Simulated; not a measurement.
C5H15BN3, charge -1, singlet, geometry from GFN2-xTB (a state made from the parent by changing its charge) (a gas-phase anion, which may not be bound at this level); the program with PBE0-D3BJ/STO-3G.

The program was given this input:
Input:
```yaml
crystal:
  periodic: [false, false, false]
  atoms:
    - {symbol: C, position_ang: [0.82234992, -1.85907293, -1.83249116]}
    - {symbol: N, position_ang: [-0.21496222, -1.14750505, -1.18903450]}
    - {symbol: B, position_ang: [-0.13302068, -0.22164444, -0.21059546]}
    - {symbol: N, position_ang: [-1.36468441, 0.51178339, 0.19941677]}
    - {symbol: C, position_ang: [-1.56335269, 0.98483549, 1.53170800]}
    - {symbol: C, position_ang: [-2.58995172, 0.23291338, -0.48128805]}
    - {symbol: N, position_ang: [1.07970432, 0.28556758, 0.58545128]}
    - {symbol: C, position_ang: [2.18278150, -0.58241049, 0.84729881]}
    - {symbol: C, position_ang: [1.49673169, 1.63431705, 0.36712916]}
    - {symbol: H, position_ang: [1.03584478, -2.83906792, -1.34910707]}
    - {symbol: H, position_ang: [0.52474368, -2.09989070, -2.87564024]}
    - {symbol: H, position_ang: [1.80908313, -1.34171669, -1.91275670]}
    - {symbol: H, position_ang: [-2.20838032, 0.30787278, 2.13306412]}
    - {symbol: H, position_ang: [-2.05584836, 1.97711490, 1.54161557]}
    - {symbol: H, position_ang: [-0.59950197, 1.06571669, 2.02799652]}
    - {symbol: H, position_ang: [-3.16287702, 1.15890243, -0.67827315]}
    - {symbol: H, position_ang: [-3.25505786, -0.44315568, 0.09234644]}
    - {symbol: H, position_ang: [-2.33124032, -0.25296230, -1.41833047]}
    - {symbol: H, position_ang: [2.98561914, -0.53444333, 0.08091698]}
    - {symbol: H, position_ang: [2.66063814, -0.32741726, 1.81588458]}
    - {symbol: H, position_ang: [1.82782067, -1.60938767, 0.89936632]}
    - {symbol: H, position_ang: [0.62523077, 2.24518958, 0.14187961]}
    - {symbol: H, position_ang: [1.99984568, 2.04879542, 1.26374127]}
    - {symbol: H, position_ang: [2.21742703, 1.74025541, -0.47470176]}
basis:
  gaussian:
    orbitals: STO-3G
hamiltonian:
  xc: pbe0
  dispersion: d3bj
total_charge: -1
```

Question: Predict the main parts of the log of this run.

Answer: 
```
Functional definition: PBE0
856 factors; integrals over basis functions are off by at most 3.3e-5 eV
mean field evaluation 1: about -10428.2644 eV, gradient 3.2e1 eV
mean field evaluation 2: about -10424.4022 eV, gradient 5.2e1 eV
mean field evaluation 4: about -10431.5694 eV, gradient 1.5e0 eV
mean field evaluation 8: about -10431.5336 eV, gradient 6.1e-2 eV
mean field evaluation 16: about -10431.5336 eV, gradient 8.1e-6 eV
mean field -10431.53364817 eV, -383.3517908229 hartree, gradient 8.1e-6 eV, S^2 0.000000; 0 other end points of the search recorded, 0 dependent functions left out
reference -10431.53367291 eV, -383.3517917319 hartree; 36, 36 occupied and 24, 24 virtual orbitals, 856 factors
Total energy: -10432.05481259 eV, -383.3709432621 hartree
```
